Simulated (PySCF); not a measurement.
Isomers of C10H12O, mass 148.089 u with the commonest isotopes. Theory: PBE0/pcSseg-1 in PySCF (dipole) on a GFN2-xTB geometry, gas phase. One conformer each, none proved a minimum here; rigid rotors.

Question: Order these by radius of gyration √(Σ m r²/M), largest first.
A. `[CH:1]#[C:2][C@@H:3]1[CH2:4][CH2:5][C@H:6]([C:7]([CH3:8])=[O:9])[C:10]1=[CH2:11]` with C5–C6–C7–C8 -176°, C2–C3–C4–C5 -143°, C3–C4–C5–C6 37°, C4–C5–C6–C7 82°, C5–C6–C10–C11 -155°
B. `[CH3:1][c:2]1[cH:3][c:4]([CH3:5])[c:6]([CH:7]=[O:8])[c:9]([CH3:10])[cH:11]1` with C4–C6–C7–O8 180°
C. `[CH3:1][C:2]#[C:3][C:4]1=[C:5]([CH2:6][CH3:7])[CH2:8][CH2:9][C:10]1=[O:11]` with C4–C5–C6–C7 -106°
D. `[CH3:1][CH:2]([CH3:3])[C:4](=[O:5])[c:6]1[cH:7][cH:8][cH:9][cH:10][cH:11]1` with C1–C2–C4–O5 -16°, C2–C4–C6–C7 169°

Answer: C (2.541 Å), D (2.451 Å), B (2.377 Å), A (2.213 Å).

Question: Order these by rotational constant A, smallest first.
A. `[CH:1]#[C:2][C@@H:3]1[CH2:4][CH2:5][C@H:6]([C:7]([CH3:8])=[O:9])[C:10]1=[CH2:11]` with C5–C6–C7–C8 -176°, C2–C3–C4–C5 -143°, C3–C4–C5–C6 37°, C4–C5–C6–C7 82°, C5–C6–C10–C11 -155°
B. `[CH3:1][CH:2]([CH3:3])[C:4](=[O:5])[c:6]1[cH:7][cH:8][cH:9][cH:10][cH:11]1` with C1–C2–C4–O5 -16°, C2–C4–C6–C7 169°
C. `[CH3:1][C:2]#[C:3][C:4]1=[C:5]([CH2:6][CH3:7])[CH2:8][CH2:9][C:10]1=[O:11]` with C4–C5–C6–C7 -106°
D. `[CH3:1][c:2]1[cH:3][c:4]([CH3:5])[c:6]([CH:7]=[O:8])[c:9]([CH3:10])[cH:11]1` with C4–C6–C7–O8 180° (mesitaldehyde)

Answer: C (1242 MHz), A (1455 MHz), D (1697 MHz), B (2470 MHz).

Question: Order these by rotational constant C, largest first.
A. `[CH3:1][C:2]#[C:3][C:4]1=[C:5]([CH2:6][CH3:7])[CH2:8][CH2:9][C:10]1=[O:11]` with C4–C5–C6–C7 -106°
B. `[CH:1]#[C:2][C@@H:3]1[CH2:4][CH2:5][C@H:6]([C:7]([CH3:8])=[O:9])[C:10]1=[CH2:11]` with C5–C6–C7–C8 -176°, C2–C3–C4–C5 -143°, C3–C4–C5–C6 37°, C4–C5–C6–C7 82°, C5–C6–C10–C11 -155°
C. `[CH3:1][CH:2]([CH3:3])[C:4](=[O:5])[c:6]1[cH:7][cH:8][cH:9][cH:10][cH:11]1` with C1–C2–C4–O5 -16°, C2–C4–C6–C7 169°
D. `[CH3:1][c:2]1[cH:3][c:4]([CH3:5])[c:6]([CH:7]=[O:8])[c:9]([CH3:10])[cH:11]1` with C4–C6–C7–O8 180° (mesitaldehyde)

Answer: B (876.4 MHz), D (607.2 MHz), C (592.5 MHz), A (542.1 MHz).

```csv
SMILES,point group,Ia (u·Å²),Ib (u·Å²),Ic (u·Å²),κ,μa (D),μb (D),μc (D)
CC#CC1=C(CC)CCC1=O,C1,406.96,573.35,932.29,-0.03,1.32,3.76,0.55
CC(C)C(=O)c1ccccc1,C1,204.61,721.36,852.93,-0.88,1.36,2.63,0.04
C#C[C@@H]1CC[C@H](C(C)=O)C1=C,C1,347.42,526.49,576.64,-0.71,0.16,1.15,2.23
Cc1cc(C)c(C=O)c(C)c1,–,297.89,543.73,832.29,-0.41,3.37,1.18,0.05
```

Time and hardware: 4 timed runs behind this (PBE0/pcSseg-1 NMR shielding; inputs of 23 atoms) took 41 to 63 s of wall time each, on one thread of Intel Xeon 6975P-C (where recorded). Some hosts were shared with other jobs.
